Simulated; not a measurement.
Reaction (ligand exchange at a Zn–S bond): `C[S][Zn][Cl]` + CH₃OH → `C[O][Zn][Cl]` + CH₃SH

Calculated with an electronic-structure code (gas phase, PBE0-D4/def2-TZVP geometries, no zero-point term in ΔE). CCSD(T)/CBS adds triple-zeta CCSD(T) − MP2 to the extrapolated MP2 energy (def2 sets, frozen cores). This one scheme is used for every species. Functionals use def2-TZVPP. Scalar relativity is left out up to krypton. One conformer a species, not always the lowest.

```tsv
species	PBE energy (Eh)
`C[S][Zn][Cl]`	-2677.14481
CH₃OH	-115.63194
`C[O][Zn][Cl]`	-2354.25860
CH₃SH	-438.49541
```

Question: Work out ΔE.

Answer: ΔE = (-2354.25860) + (-438.49541) − (-2677.14481) − (-115.63194) = 0.02274 Eh = +59.7 kJ/mol. CCSD(T)/CBS gives +58.3 kJ/mol.

Largest T1 diagnostic among the species: 0.015.

From BLYP to BHLYP (50 % exact exchange), in def2-TZVPP and without D4, ΔE moves by +6.6 kJ/mol. At CCSD(T), def2-SVP lies −14.9 kJ/mol from the extrapolated value and def2-TZVPP −6.0 kJ/mol.

Wall times of runs on species here: PBE0-D4/def2-TZVP vibrational analysis (4 runs), 7.5 to 68 s each. They ran on 2 to 4 threads of AMD EPYC 7R43 or Intel Xeon 6975P-C (where recorded). Some shared hosts; development build.
